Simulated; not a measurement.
Species: SeO$_{2}$, charge 0, triplet. This triplet is an excited state, 2.3 eV above the singlet at CCSD(T)/cc-pV5Z. SeO2 (parent SMILES O=[Se]=O, triplet).
B3LYP-D3(BJ)/def2-TZVP minimum from the program:
```
Se
O 1 1.6960
O 1 1.6960 2 90.04
```
Charge 0, spin multiplicity 3.

Total energies in aug-cc-pVDZ, 18 correlated electrons, 16 frozen orbitals. Radicals and triplets start from unrestricted determinants; spin-orbit coupling is neglected. Cores are frozen in correlated methods (noble-gas shells, and filled d and f shells in the p block). No relativity. The UHF reference of O2Se (parent SMILES O=[Se]=O, triplet) is spin-contaminated (<S^2> up to 0.13 over the pure value in the sets run). The determinant of O2Se (parent SMILES O=[Se]=O, triplet) is a saddle point of the SCF energy; a lower one exists, which strains HF and MP2. The spin of O2Se (parent SMILES O=[Se]=O, triplet) was assumed. Of the determinants compared at CCSD(T), the one used here gives the lowest CCSD(T) energy, though not the lowest HF energy.

| method | program | energy (Eh) | minus CCSDT(Q) (mEh) |
|---|---|---|---|
| HF | unnamed code | -2549.40339 | 555.27 |
| MP2 | unnamed code | -2549.90998 | 48.68 |
| CCSD | unnamed code | -2549.92653 | 32.13 |
| CCSD(T) | unnamed code | -2549.95245 | 6.21 |
| CCSDT(Q) | unnamed code | -2549.95866 | 0.00 |

Rough core times of the program's runs on a shared machine: CCSD(T) 50 s, CCSDT(Q) 8 min.
